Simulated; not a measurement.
Ideal-gas functions of `C[O][In]([F])[F]` at 800 K and 1 bar, from a frequency run at PBE0-D4/def2-TZVP.

Molar mass 183.85 g/mol, point group Cs (symmetry number 1), electronic degeneracy 1, moments of inertia 103.362, 233.305, 333.49 u Å². Harmonic wavenumbers (cm⁻¹, unscaled): 34, 72, 92, 129, 157, 233, 550, 604, 624, 1096, 1172, 1185, 1477, 1489, 1494, 3012, 3075, 3099.

Use S(trans) = R[1.5 ln M + 2.5 ln T − 1.1517]; rotational temperatures θ = 24.2544 K / I; S(rot) = R[ln(√π/σ · √(T³/θAθBθC)) + 1.5]; for each mode x = 1.438777 ν̃/T, S = R[x/(eˣ − 1) − ln(1 − e⁻ˣ)] and H = RT x/(eˣ − 1); 1 cm⁻¹ = 0.0119627 kJ/mol; R = 8.31446 J/(mol·K).

**Question.** By hand: the entropy, in J/(mol·K).

**Answer.** Translation 194.4. Rotation: θ = 0.2347, 0.104, 0.0727 K, giving 126.9. Vibration, mode by mode: 31.55, 25.32, 23.28, 20.48, 18.86, 15.61, 8.74, 8.02, 7.78, 3.90, 3.50, 3.44, 2.27, 2.23, 2.22, 0.24, 0.22, 0.21, in all 177.9. Electronic 0.0. Sum 499.2 J/(mol·K).

**Question.** By hand: H − E and G − E in kJ/mol, counted from the electronic energy.

**Answer.** Zero-point energy ½ × 19594 × 0.0119627 = 117.2; thermal vibration 57.4; translation, rotation and pV give 4 RT = 26.6. H − E = 201.2 kJ/mol, and G − E = 201.2 − 800 × 499.2/1000 = -198.2 kJ/mol.

Vibration gives 36 % of the entropy, 100.6 J/(mol·K) of it from the modes under 150 cm⁻¹: soft modes count most, and the harmonic formula is weakest for them. The sum counts one conformer and one mirror image; others add a mixing term.

Wall times of runs on this molecule (8 atoms): PBE0-D4/def2-TZVP relaxation, 1.8 min; PBE0-D4/def2-TZVP vibrational analysis, 2.9 min. They ran on 4 threads (processor not recorded). The program was a development build.
